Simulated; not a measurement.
Reactions of C$_{2}$H$_{3}$FGe (`FC#[C][GeH3]`).

Calculated with an electronic-structure code (gas phase, PBE0-D4/def2-TZVP geometries, no zero-point term in ΔE). CCSD(T)/CBS is the MP2 limit (def2-TZVPP, def2-QZVPP) plus CCSD(T) − MP2 in def2-TZVPP, frozen cores. This one scheme is used for every species. DFT in def2-TZVPP. B3LYP here is the variant with VWN-RPA as its local correlation; programs differ in this. For Br, Ge outer-core shells are correlated without core-valence functions, which leaves a few kJ/mol of doubt a bond. Scalar relativity is left out up to krypton. Each species was taken in one conformer, which may not be the lowest.

```
                                                                reaction  MP2/CBS(def2) (eV)  PBE-D4 (eV)  B3LYP-D4 (eV)  ωB97X-V (eV)  CCSD(T)/CBS(def2) (eV)
                             `FC#[C][GeH3]` + H₂O → `OC#[C][GeH3]` + H–F               -0.49        -0.43          -0.43         -0.41                   -0.44
                             `FC#[C][GeH3]` + NH₃ → `NC#[C][GeH3]` + H–F               -0.96        -0.81          -0.82         -0.78                   -0.87
                                       `FC#[C][GeH3]` → `C#[C][GeH2][F]`               -2.09        -1.72          -1.89         -1.88                   -2.01
                   `FC#[C][GeH3]` + `OC(O)O` → `OC(O)[O][GeH3]` + `C#CF`               -0.03         0.00          -0.09         -0.07                   -0.04
             `FC#[C][GeH3]` + `OC(F)(F)F` → `FC(F)(F)[O][GeH3]` + `C#CF`               -0.09        -0.07          -0.17         -0.15                   -0.10
                                    `FC#[C][GeH3]` → `F[C]1=[CH][GeH2]1`                0.01        -0.19           0.04         -0.02                    0.00
                            `FC#[C][GeH3]` + HBr → `[GeH3][Br]` + `C#CF`               -0.58        -0.59          -0.63         -0.61                   -0.57
                          `FC#[C][GeH3]` + CH₃OH → `C[O][GeH3]` + `C#CF`                0.03         0.03          -0.04         -0.02                    0.02
            `FC#[C][GeH3]` + `BC[SiH3]` → `B[CH]([SiH3])[GeH3]` + `C#CF`                0.16         0.21           0.24          0.25                    0.17
`FC#[C][GeH3]` + `[F][GeH]([F])[F]` → `[F][Ge]([F])([F])[GeH3]` + `C#CF`               -0.12        -0.31          -0.27         -0.17                   -0.17
```

Largest T1 diagnostic: 0.014, for `F[C]1=[CH][GeH2]1`.

Wall-clock times of runs on species here (2 to 13 atoms): PBE-D4/def2-TZVPP single point (21 runs), 0.2 to 3.5 s each; B3LYP-D4/def2-TZVPP single point (21 runs), 0.25 to 7 s each; wB97X-V/def2-TZVPP single point (21 runs), 0.4 to 12 s each; PBE0-D4/def2-TZVP relaxation (21 runs), 0.76 to 96 s each; MP2/def2-QZVPP single point (15 runs), 4.4 to 38 s each; PBE0-D4/def2-TZVP vibrational analysis (19 runs), 0.8 s to 3.1 min each. They ran on 2 to 4 threads of various AMD EPYC, Arm Neoverse and Intel Xeon processors (where recorded). Some hosts were shared, so the times are rough. The program was a development build.
